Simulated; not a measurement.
`C[CH2][Al]([OH])[Cl]` + H₂ → `[OH][AlH][Cl]` + ethane at 700 K and 1 bar (hydrogenolysis of the Al–C bond).

Gas-phase electronic energies from the program, PBE0-D4/def2-TZVP geometries. CBS: MP2 limit from def2 TZ/QZ plus the TZ coupled-cluster correction, frozen cores. This one scheme is used for every species. One conformer a species, not always the lowest.

```tsv
species	CCSD(T)/CBS energy (Eh)	H − E (kJ/mol)	S (J/(mol·K))
`C[CH2][Al]([OH])[Cl]`	-856.82954	293.1	497.3
H₂	-1.17544	46.8	155.3
`[OH][AlH][Cl]`	-778.29577	104.7	356.1
`CC`	-79.71954	238.1	289.3
```

H − E and S are ideal-gas, rigid-rotor, harmonic terms from PBE0-D4/def2-TZVP, for one conformer and one mirror image of each species. For small species the MP2-based limit differs from directly extrapolated CCSD(T) by up to some mEh (0.8 for H₂); such offsets cancel only in part. 1 Eh = 2625.50 kJ/mol, R = 8.31446 J/(mol·K).

Question: By hand: ΔE, ΔH, ΔS and ΔG.

Answer: ΔE = (-778.29577) + (-79.71954) − (-856.82954) − (-1.17544) = -0.01033 Eh = -27.1 kJ/mol. Δ(H − E) = 104.7 + 238.1 − 293.1 − 46.8 = 2.9, so ΔH = -24.2 kJ/mol. ΔS = 356.1 + 289.3 − 497.3 − 155.3 = -7.2 J/(mol·K). ΔG = -24.2 − 700 × (-7.2)/1000 = -19.2 kJ/mol.

Question: By hand: the equilibrium constant, and the temperature at which ΔG would vanish if ΔH and ΔS stayed fixed.

Answer: log₁₀ K = −ΔG/(RT ln 10) = 1.4. ΔG = 0 at ΔH/ΔS = 3361 K, far beyond where these terms or the molecules hold.

The number of gas molecules stays the same, so ΔS is small and ΔH decides. A doubt of 5 kJ/mol in ΔE shifts log₁₀ K by 0.4 here. Other conformers and mirror images would add mixing entropy, several J/(mol·K) or more a flexible species. Modes under 60 cm⁻¹, often nearly free rotors, make the harmonic entropy too high. These are equilibria of isolated gas molecules and say nothing of rates. Largest T1 diagnostic: 0.011 (customary marks: 0.02 for closed shells, 0.045 for open ones).

Wall-clock times of runs on species here (2 to 11 atoms): PBE0-D4/def2-TZVP relaxation (4 runs), 0.15 to 62 s each; PBE0-D4/def2-TZVP vibrational analysis (4 runs), 0.15 s to 2.5 min each. They ran on 2 to 4 threads of Arm Neoverse V2 (where recorded). Some hosts were shared, so the times are rough. The program was a development build.
